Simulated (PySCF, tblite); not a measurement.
Isomers of C6H10OSSi. Method: GFN2-xTB as coded in tblite; computed harmonic values from a numerical Hessian at the method's own geometry, unscaled. This tight-binding method is rough: wavenumbers can miss measured ones by several per cent, in bad cases by 10 to 20. Modes of hydrogen on silicon and sulfur can be 10 to 20 % off. One conformer each.

Electronic energies: PBE0/pcSseg-1 single points on the GFN2-xTB geometries (PySCF, gas phase).

```tsv
SMILES	electronic energy, lowest = 0 (kcal/mol)
O=C1C=CC[C@@H](S[SiH3])C1	11.9
C#C[SiH2]/C(=C/SC)CO	72.9
C#C[SiH2]/C(=C\C)[S@](C)=O	101.7
C[C@@H](S)[C@@H]1[SiH2]C=CC1=O	23.4
CC[Si@@H](S)c1ccoc1	0.0
CSC1=CC=COC[SiH2]1	48.3
```

How do GFN2-xTB zero-point energies change the relative energies?

```
                        SMILES  ZPE (kcal/mol)  of it from modes above 1550 cm⁻¹  electronic (kcal/mol)  with ZPE, lowest = 0 (kcal/mol)  lowest mode (cm⁻¹)  rings
           CC[Si@@H](S)c1ccoc1            88.8                              44.1                    0.0                              0.0                  23      1
     O=C1C=CC[C@@H](S[SiH3])C1            87.8                              44.8                   11.9                             10.8                  25      1
C[C@@H](S)[C@@H]1[SiH2]C=CC1=O            86.9                              45.0                   23.4                             21.4                  60      1
            CSC1=CC=COC[SiH2]1            88.0                              45.5                   48.3                             47.5                  58      1
          C#C[SiH2]/C(=C/SC)CO            85.3                              47.5                   72.9                             69.4                  40      0
    C#C[SiH2]/C(=C\C)[S@](C)=O            84.9                              47.2                  101.7                             97.7                   8      0
```

The zero-point energies span 3.9 kcal/mol, from `C#C[SiH2]/C(=C\C)[S@](C)=O` to `CC[Si@@H](S)c1ccoc1`. The order is unchanged.

And how do the electronic energies of GFN2-xTB itself compare?

`CC[Si@@H](S)c1ccoc1` 2.4; `O=C1C=CC[C@@H](S[SiH3])C1` 0.0; `C[C@@H](S)[C@@H]1[SiH2]C=CC1=O` 29.3; `CSC1=CC=COC[SiH2]1` 42.9; `C#C[SiH2]/C(=C/SC)CO` 78.8; `C#C[SiH2]/C(=C\C)[S@](C)=O` 85.7 kcal/mol, lowest = 0. Against the energies above, taken from the same isomer `CC[Si@@H](S)c1ccoc1`, the largest difference is 18.4 kcal/mol.

What do entropy and thermal enthalpy add at 298.15 K and 1 bar (rigid rotor, harmonic oscillator, one conformer each)?

```json
{"SMILES": "O=C1C=CC[C@@H](S[SiH3])C1", "point group": "C1", "symmetry number": "1", "S (cal/(mol K))": "103.8", "H − H(0) (kcal/mol)": "7.26", "ZPE + H − H(0) − TS (kcal/mol)": "64.1"}
{"SMILES": "C[C@@H](S)[C@@H]1[SiH2]C=CC1=O", "point group": "C1", "symmetry number": "1", "S (cal/(mol K))": "100.9", "H − H(0) (kcal/mol)": "7.33", "ZPE + H − H(0) − TS (kcal/mol)": "64.1"}
{"SMILES": "CSC1=CC=COC[SiH2]1", "point group": "C1", "symmetry number": "1", "S (cal/(mol K))": "102.2", "H − H(0) (kcal/mol)": "7.41", "ZPE + H − H(0) − TS (kcal/mol)": "65.0"}
{"SMILES": "C#C[SiH2]/C(=C/SC)CO", "point group": "C1", "symmetry number": "1", "S (cal/(mol K))": "115.3", "H − H(0) (kcal/mol)": "8.82", "ZPE + H − H(0) − TS (kcal/mol)": "59.7"}
```

Not tabulated: `CC[Si@@H](S)c1ccoc1` (lowest mode only 23 cm⁻¹); `C#C[SiH2]/C(=C\C)[S@](C)=O` (lowest mode only 8 cm⁻¹).

Wall-clock times with 19 atoms in the input: PBE0/pcSseg-1 NMR shielding in PySCF (6 runs), 44 to 68 s each. They ran on one thread of Arm Neoverse V1 or Arm Neoverse V2. Each time covers all that its run computed. The hosts were shared, so the times are rough.
